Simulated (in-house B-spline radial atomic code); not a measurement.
RPA and G0W0 for Fl3+, [Rn] 5f14 6d10 7s1, highest spin, as one setting changes: the highest l of the empty states. Start: Hartree-Fock. A dash marks a level of low quasi-particle weight. Computed with a B-spline radial code for spherical atoms: all electrons, scalar-relativistic (spin-free one-electron X2C), finite nucleus, each spin shell either full or empty, empty states to the listed l with an (l + 1/2)⁻⁴ tail; G0W0 by contour deformation at full frequency.

The configuration is carried over from the isoelectronic series.

Without the two-electron picture change, the correlation of inner shells comes somewhat too large for so heavy an element.

RPA overbinds a lone outer s electron by self-correlation, and G0W0 tends to as well.

```tsv
highest l of the empty states	RPA summed (Eh)	RPA extrapolated (Eh)	G0W0 level (eV)
5	-8.615	-10.491	7s up -46.48
6	-9.3208	-10.533	7s up -46.48
7	?	?	?
8	?	?	?
9	-10.074	-10.442	7s up -46.47
10	-10.159	-10.417	7s up -46.46
11	-10.214	-10.396	7s up -46.46
```

(1) What belongs in the row for 7?

(2) What belongs in the row for 8?

## Answers

(1) RPA summed (Eh): -9.7106; RPA extrapolated (Eh): -10.507; G0W0 level (eV): 7s up -46.48.

(2) RPA summed (Eh): -9.9381; RPA extrapolated (Eh): -10.478; G0W0 level (eV): 7s up -46.47.

Timing: 7 timed runs behind this took 16 to 30 s of wall time each (median 22 s), on one thread (processor not recorded).
